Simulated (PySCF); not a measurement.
Species: C₂H₈BN.
SMILES: `BN(C)C`

Theory: PySCF 2.14.0, density-fitted response routines, TDDFT wB97X-D/def2-SVPD, vertical, gas phase, core orbitals frozen in the response. Geometry: PBE0-D3(BJ)/def2-SVP; no solvent, vibrations or thermal averaging.

Lowest singlets, with some entries withheld (?).

```csv
state,E (eV),f,"main configurations (H = HOMO, L = LUMO)"
S1,7.11,?,H→L (97%)
S2,7.22,?,H→L+1 (90%)
S3,7.26,?,H-1→L (98%)
S4,8.54,?,H→L+3 (97%)
S5,8.54,?,H→L+2 (89%)
S6,8.84,?,H-1→L+1 (88%)
S7,8.88,?,"H→L+4 (82%), H-2→L (9%)"
S8,9.07,?,"H-2→L (80%), H→L+4 (11%)"
S9,9.24,?,"H→L+5 (72%), H→L+8 (15%)"
S10,9.48,?,H→L+7 (93%)
```

Q: What stands in place of each question mark?

A: 
- S1: f = 0.288
- S2: f = 0.0061
- S3: f = 0.0000
- S4: f = 0.0001
- S5: f = 0.055
- S6: f = 0.079
- S7: f = 0.0009
- S8: f = 0.016
- S9: f = 0.014
- S10: f = 0.0000

Q: Where do the lowest triplets lie (Tamm–Dancoff)?

A: T1 5.35 eV, H→L (95%); T2 6.72 eV, H-1→L (97%); T3 7.21 eV, H→L+1 (88%); T4 8.40 eV, H-2→L (71%), H-5→L (14%), H→L+2 (9%). E(S1) − E(T1) = +1.76 eV.

Q: How far apart are S3 and S5, in eV and cm⁻¹?

A: 8.540 − 7.258 = 1.282 eV, or about 10340 cm⁻¹.

Q: Which level carries the most intensity, and what share of the listed sum of f?

A: S1, with f = 0.288 of 0.459, 63%.

All these states lie below the vertical ionisation energy of 9.57 eV (ΔSCF).

Run time: the TDDFT wB97X-D/def2-SVPD run behind this (12 atoms in its input) took 36 s on one thread of Intel Xeon at 2.7 GHz, with a peak memory of 0.65 GiB. The host was shared, so the time is rough.
